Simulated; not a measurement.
Reaction (cleavage of the Al–Al bond): `[CH3][Al]([CH3])[AlH][Cl]` + `CC(C)S` → `CC(C)[S][Al]([CH3])[CH3]` + `[AlH2][Cl]`

Gas-phase electronic energies from the program, PBE0-D4/def2-TZVP geometries. CCSD(T)/CBS adds triple-zeta CCSD(T) − MP2 to the extrapolated MP2 energy (def2 sets, frozen cores). This one scheme is used for every species. Functionals use def2-TZVPP. B3LYP here is the variant with VWN-RPA as its local correlation; programs differ in this. One conformer a species, not always the lowest.

| level | ΔE (kJ/mol) |
| --- | --- |
| ωB97X-V | -112.8 |
| ωB97M-V | -122.8 |
| B3LYP | -106.6 |
| CCSD/def2-TZVPP | -110.2 |
| MP2/def2-QZVPP | -127.5 |
| SCS-MP2/def2-QZVPP | -121.8 |
| HF/CBS(def2) | -110.8 |
| MP2/CBS(def2) | -128.7 |

**Question.** What does CCSD(T)/CBS give? (An estimate is asked.)

**Answer.** The calculation gave: -115.1 kJ/mol. The listed levels differ from it by 2.3, -7.7, 8.5, 4.9, -12.4, -6.7, 4.3, -13.6 kJ/mol.

Largest T1 diagnostic among the species: 0.010.

The D4 term adds −9.5 kJ/mol with B3LYP and −5.6 kJ/mol with PBE0; it sums over pairs of atoms, weighted by their polarisabilities, and B3LYP, whose exchange is more repulsive, gets the larger term. From PBE to PBE0 (25 % exact exchange), in def2-TZVPP and without D4, ΔE moves by −3.8 kJ/mol.

CCSD(T)/CBS has its own doubt, a few kJ/mol and more with outer-core shells, so smaller differences from it don't rank the levels.

Wall times of runs on species here (4 to 20 atoms): PBE0-D4/def2-TZVPP single point (4 runs), 0.5 to 7.5 s each on 3 to 4 threads, plus one NVIDIA H100 GPU for one of the runs; PBE0-D4/def2-TZVP vibrational analysis (2 runs), 2.9 to 93 s each on 4 threads. They ran on Arm Neoverse N1 or Arm Neoverse V1 (where recorded). Some hosts and some GPUs were shared, and the program was a development build.
